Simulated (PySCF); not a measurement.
Species: C5H9BO2.
Geometry (PBE0-D3(BJ)/def2-SVP, Å), atoms numbered from 1 in this order:
```xyz
17
C5H9BO2 angstrom
C      3.3540   -0.5937    0.2807
C      2.0719   -0.8383    0.2418
C      0.7776   -1.0616    0.2062
B     -0.2699    0.1011    0.2629
O     -1.6174   -0.1137    0.2522
C     -2.1977   -1.3849    0.1821
O      0.1784    1.3784    0.3239
C     -0.6957    2.4722    0.4034
H      3.9261   -0.4252   -0.6372
H      3.8899   -0.5416    1.2338
H      0.4554   -2.1091    0.1379
H     -3.2903   -1.2707    0.2321
H     -1.9502   -1.8992   -0.7622
H     -1.8832   -2.0298    1.0204
H     -0.1846    3.3559   -0.0059
H     -0.9634    2.6840    1.4525
H     -1.6271    2.2994   -0.1581
```

Linear response at B3LYP/def2-SVPD (PySCF, frozen core in the response, non-relativistic).

Static isotropic polarisability: 88.44 au (13.11 Å³), principal values 61.5, 82.5, 121.3 au.

(1) What is the polarisability at 1064 nm and at the sodium D line?

(2) What is the isotropic C6 coefficient between two such molecules, C6 = (3/π)∫α(iω)² dω?

(3) Which effective excitation energy ω̄ makes London's formula C6 = (3/4)α²ω̄ exact here?

(4) What three-body coefficient follows from the one-pole estimate C9 = (3/4)·α·C6?

(5) What n − 1 at the D line would an ideal gas of it have at 273.15 K and 1 atm (2.6868 × 10¹⁹ cm⁻³), by n − 1 = 2π·N·α′?

(6) What molar refraction at the D line follows from R = (4π/3)·N_A·α′, with α′ the polarisability volume?

(7) What does −C6/R⁶ come to at R = 12 Å between centres?

(8) How anisotropic is the static polarisability, by Δα² = ½[(α1 − α2)² + (α2 − α3)² + (α3 − α1)²]?

(9) The lowest 10 singlets have (eV, f): 4.99, 0.000; 6.17, 0.013; 6.20, 0.201; 6.50, 0.124; 6.63, 0.015; 6.74, 0.017; 6.82, 0.002; 7.14, 0.433; 7.27, 0.001; 7.27, 0.023. What share of the static polarisability do they carry in the sum over states α = Σ f/ω²?

## Answers

(1) 89.44 au at 1064 nm (+1.1 %), 91.86 au at 589.3 nm (+3.9 %). The rise at 589.3 nm is 3.42 times that at 1064 nm; a pure ω² law gives 3.26. The lowest singlet lies at 248 nm, shorter than both wavelengths.

(2) 2993 au (Eh·bohr⁶) by a ten-point quadrature over imaginary frequencies, which is 1790 eV·Å⁶ or 173 J·nm⁶/mol.

(3) ω̄ = 4·C6/(3α²) = 0.510 Eh = 13.9 eV. A one-pole form α(ω) = α/(1 − ω²/ω̄²) fitted to the 1064 nm value gives 11.0 eV. London's choice of the ionisation energy (9.33 eV, ΔSCF at the same level) gives C6 = 2010 au, 33 % too low.

(4) 199000 au. This is an estimate from the two numbers above, not a computed integral.

(5) 22.98 × 10⁻⁴, a formal value whether or not that pressure can be reached.

(6) α′ = 13.61 Å³ gives R = 34.34 cm³/mol, for isolated, non-vibrating species.

(7) -58 J/mol. This is the leading, orientation-averaged term; C8 and higher terms are left out.

(8) Δα = 52.6 au, or 0.59 of the isotropic value.

(9) 13.50 au, 15.3 % of α; the largest term, 6.29 au, is that of the state at 7.14 eV. Their oscillator strengths add up to 0.83. Higher states carry the rest.

One conformer stands for the species.

The TDDFT B3LYP/def2-SVPD run behind this (17 atoms in its input) took 8.1 min on one thread of Arm Neoverse N1, with a peak memory of 1.1 GiB. The host was shared with other jobs.
